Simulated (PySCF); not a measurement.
**A ladder of Hamiltonians for Rn⁸⁴⁺ (radon, charge +84)**

Occupied: 1s1/2. Hartree-Fock calculated with PySCF 2.14 in an uncontracted even-tempered set (18 s from 27 bohr⁻², ratio 2.3; 16 p from 32 bohr⁻², ratio 2.3), Gaussian nucleus throughout. NR is non-relativistic, sf-X2C the spin-free one-electron X2C Hamiltonian, X2C adds the bare one-electron spin-orbit term, X2C-SNSO screens it by Boettger's factors, DC is four-component Dirac-Coulomb, and the Gaunt and Breit terms are added at first order (total energies over the DC spinors, levels after relaxing the spinors in that mean field). QED terms are absent. Levels marked empty are virtual spinors of this ion.

```
Hamiltonian  E (hartree)
         NR   -7341.5522
     sf-X2C   -8240.1271
        X2C   -8240.1271
   X2C-SNSO   -8240.1271
         DC   -8245.2428
   DC+Gaunt   -8235.6082
   DC+Breit   -8235.6082
```

```csv
level (eV),NR,sf-X2C,X2C,X2C-SNSO,DC,DC+Gaunt,DC+Breit
1s1/2,-99158.7,-111174.7,-111174.7,-111174.7,-111312.9,-111052.4,-111052.4
2s1/2 (empty),-24231.2,-27948.5,-27948.5,-27948.5,-27965.8,-27935.2,-27939.0
2p1/2 (empty),-24070.2,-25465.8,-27748.4,-27714.6,-27709.9,-27646.3,-27654.6
2p3/2 (empty),-24070.2,-25465.8,-24636.3,-24645.1,-24654.9,-24626.3,-24634.6
3s1/2 (empty),-10729.0,-12012.4,-12012.4,-12012.4,-12017.3,-12008.8,-12010.0
```

Q: How large are the two-electron picture-change error of X2C and the Breit correction in the total energy?

A: X2C-1e lies 5.1158 hartree above Dirac-Coulomb; Gaunt adds 9.6346 and the full Breit term 9.6346 hartree.

| interval (eV) | X2C | X2C-SNSO | DC | DC+Gaunt | DC+Breit |
| --- | --- | --- | --- | --- | --- |
| 2p3/2 − 2p1/2 | 3112 | 3069 | 3055 | 3020 | 3020 |

Weight of the small component: 1s1/2 0.110, 2s1/2 0.0274, 2p1/2 0.0273, 2p3/2 0.0243, 3s1/2 0.0118.

Koopmans' value for the highest occupied level at DC+Breit: 111052.4 eV, against an ionisation energy of 110846.3 ± 0.5 eV (theoretical estimate listed by NIST; NIST Atomic Spectra Database, ionization energies); the former lacks relaxation, correlation, QED and recoil.

The whole ladder took 130 s of wall time on 1 thread of Neoverse-N1 (shared host), launched as `OMP_NUM_THREADS=1 python relrun2.py TASK.json OUT` (a driver that calls PySCF for each Hamiltonian).
